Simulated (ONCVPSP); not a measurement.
**Transferability test, ONCV potential for Th**

thorium (Th), optimised norm-conserving Vanderbilt (ONCV), made with ONCVPSP 4.0.1 (Wu-Cohen, scalar-relativistic). Core [Xe] 4f14 5d10, reference 6s2 6p6 6d2 7s1.5 7p0.5. Waves: 6s+7s: rc 2.70 bohr, ncon 4, nbas 7, qcut 3.5 1/bohr, 2 projectors; 6p+7p: rc 3.50 bohr, ncon 3, nbas 7, qcut 3.3 1/bohr, 2 projectors; 6d: rc 3.05 bohr, ncon 4, nbas 7, qcut 3.3 1/bohr, 2 projectors, debl 2.6 Ha; f scattering state at 0.26 Ha: rc 3.60 bohr, ncon 4, nbas 8, qcut 3.1 1/bohr, 1 projector. Local part: polynomial inside 2.40 bohr (lpopt 3, dvloc0 -1 Ha). Core correction: polynomial model core, fcfact 0.5.

In the f channel the program set the typed energies aside and used -0.164 Ha.

Energies are relative to the spin-unpolarised reference configuration 6s2 6p6 6d2 7s1.5 7p0.5; without spin polarisation the order of configurations can differ from experiment.

| valence configuration | charge | ΔE all-electron (eV) | error AE − PS (meV) |
| --- | --- | --- | --- |
| 6s2 6p6 6d2 7s2 7p0 | 0 | -1.645 | -0.2 |
| 6s2 6p6 6d2 7s0 7p0 | +2 | 17.465 | -16 |

(1) What are ΔE and the potential's error for 6s2 6p6 6d2 7s1 7p0?

(2) What are ΔE and the potential's error for 6s2 6p6 6d1 7s2 7p1?

Levels in the configuration 6s2 6p6 6d2 7s0 7p0:

```csv
level,all-electron (eV),pseudo (eV)
6s,-58.862,-58.981
6p,-36.184,-36.204
6d,-14.882,-14.872
```

Results:

(1) ΔE = 5.290 eV all-electron; the error (AE − PS) is -2.8 meV.

(2) ΔE = 0.670 eV all-electron; the error (AE − PS) is -5.2 meV.

Cost: the ONCVPSP run behind this took 4.9 s on one thread (processor not recorded).
